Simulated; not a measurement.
Reactions of FH5SSi2 (`F[SiH2][SiH2]S`).

Isolated molecules relaxed with PBE0-D4/def2-TZVP; ΔE leaves out vibrations. CBS: MP2 limit from def2 TZ/QZ plus the TZ coupled-cluster correction, frozen cores. This one scheme is used for every species, atoms too. Functionals use def2-TZVPP. B3LYP here is the variant with VWN-RPA as its local correlation; programs differ in this. Open shells (•) are unrestricted, without spin–orbit coupling. Spin–orbit coupling would lower the free atoms: a little for F, S, Si. Bonds to Ga are less sure, by a few kJ/mol each and by 10 to 20 or more in all where they break to atoms, as the def2 sets lack core-valence functions. Scalar relativity is left out up to krypton. Each species was taken in one conformer, which may not be the lowest.

```json
{"reaction": "`F[SiH2][SiH2]S` + `CCl` → `S[SiH2][SiH2]CCl` + H–F", "CCSD(T)/CBS(def2) (eV)": "?"}
{"reaction": "`F[SiH2][SiH2]S` + NH₃ → `N[SiH2][SiH2]F` + H₂S", "CCSD(T)/CBS(def2) (eV)": "0.20"}
{"reaction": "`F[SiH2][SiH2]S` → `[SiH3]S` + `F[SiH]`", "CCSD(T)/CBS(def2) (eV)": "2.03"}
{"reaction": "`F[SiH2][SiH2]S` + `BC(=C)S` → `BC(=C)S[SiH2]F` + `[SiH3]S`", "CCSD(T)/CBS(def2) (eV)": "-0.71"}
{"reaction": "`F[SiH2][SiH2]S` → F• + 5 H• + S• + 2 Si•", "CCSD(T)/CBS(def2) (eV)": "?"}
{"reaction": "`F[SiH2][SiH2]S` + `C[SiH2]S[SiH2]Cl` → `C[SiH2][SiH2][SiH2]F` + `SS[SiH2]Cl`", "CCSD(T)/CBS(def2) (eV)": "1.60"}
{"reaction": "`F[SiH2][SiH2]S` + `NCF` → `FC[SiH2]S` + `N[SiH2]F`", "CCSD(T)/CBS(def2) (eV)": "?"}
{"reaction": "`F[SiH2][SiH2]S` + `O[Si@H](Cl)[Si@@H](O)F` → `O[SiH](F)[SiH2]S` + `O[SiH](F)[SiH2]Cl`", "CCSD(T)/CBS(def2) (eV)": "-0.17"}
{"reaction": "`F[SiH2][SiH2]S` + `[OH][AlH2]` → `[AlH2][O][SiH2]S` + `F[SiH3]`", "CCSD(T)/CBS(def2) (eV)": "-1.35"}
{"reaction": "`F[SiH2][SiH2]S` + `[BH2][GaH2]` → `B[SiH2]F` + `S[SiH2][GaH2]`", "CCSD(T)/CBS(def2) (eV)": "-0.12"}
```

Q: Fill in the missing values. (Estimate.)

A: The calculation gave: `F[SiH2][SiH2]S` + `CCl` → `S[SiH2][SiH2]CCl` + H–F: +1.33 eV; `F[SiH2][SiH2]S` → F• + 5 H• + S• + 2 Si•: +29.26 eV; `F[SiH2][SiH2]S` + `NCF` → `FC[SiH2]S` + `N[SiH2]F`: -0.97 eV.

Largest T1 diagnostic: 0.015, for `F[SiH]`.

Wall-clock times of runs on species here (2 to 14 atoms): PBE0-D4/def2-TZVPP single point (26 runs), 0.15 to 5.5 s each on 2 to 4 threads, plus one NVIDIA H100 GPU for one of the runs; PBE0-D4/def2-TZVP relaxation (26 runs), 0.6 to 70 s each on 2 to 4 threads, plus one NVIDIA H100 GPU for one of the runs; CCSD(T)/def2-TZVPP single point (26 runs), 0.25 s to 6.8 min each on 2 to 4 threads, plus one NVIDIA H100 GPU for one of the runs; PBE0-D4/def2-TZVP vibrational analysis (21 runs), 1.2 s to 3.6 min each on 2 to 4 threads. They ran on various AMD EPYC, Arm Neoverse and Intel Xeon processors (where recorded). Some hosts and some GPUs were shared, and the program was a development build.
